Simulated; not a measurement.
Values are calculated unless marked as measured or tabulated.
All-electron atom: Ta4+ in [Kr] 4d10 4f14 5s1.5 5p6 5d1 6p0.5 (fractional occupations, a model configuration).

Code: a radial shooting solver on a logarithmic mesh with Libxc functionals. Model: scalar-relativistic Kohn-Sham, SCAN, spin-polarised, spherical densities, finite nucleus; open shells are filled with parallel spins first (spin-orbit coupling, left out, can overturn this in heavy ions); meta-GGA in the generalised Kohn-Sham scheme; Fermi nuclear charge, rms radius 5.3507 fm.

Energy parts (hartree):
| part | energy |
|---|---|
| total | -15599.9921 |
| kinetic | 17135.7073 |
| electron-nucleus | -38404.3629 |
| Hartree | 5983.5628 |
| exchange-correlation | -314.8993 |

Orbitals (lengths in bohr, moments of r in powers of bohr):
orbital,occ.,eigenvalue (hartree),<r^2>
1s up,1,-2479.964,0.0004788
1s down,1,-2479.960,0.0004788
2s up,1,-428.4925,0.007369
2s down,1,-428.4880,0.007369
2p up,3,-375.6093,0.006083
2p down,3,-375.6045,0.006083
3s up,1,-99.91881,0.04784
3s down,1,-99.91682,0.04784
3p up,3,-84.08796,0.04860
3p down,3,-84.08524,0.04860
3d up,5,-65.58974,0.04043
3d down,5,-65.58549,0.04043
4s up,1,-21.95657,0.2373
4s down,1,-21.95157,0.2374
4p up,3,-16.73982,0.2701
4p down,3,-16.73570,0.2702
4d up,5,-10.04028,0.3171
4d down,5,-10.03431,0.3170
4f up,7,-2.66204,0.5028
4f down,7,-2.64883,0.4971
5s up,1,-4.44438,1.322
5s down,0.5,-4.39361,1.308
5p up,3,-3.15313,1.761
5p down,3,-3.09191,1.748
5d up,1,-1.63597,3.255
6p up,0.5,-1.10562,9.538

The highest occupied level is 6p up at -30.086 eV. The spin density at the nucleus is 374.4 e/bohr^3 (1s 1.0, 2s 0.2, 3s 1.2, 4s 3.7, 5s 368.3). The electron density at the nucleus is 1.394e+06 e/bohr^3 (large components only). Spin moment in Bohr magnetons: 2. The density falls to 0.001 e/bohr^3 at r = 3.64 bohr.

Empty levels of this run are not shown, since the potential may be unsettled where no density lies.

Timing: the run behind this took 0.26 s of wall time on one thread (processor not recorded).
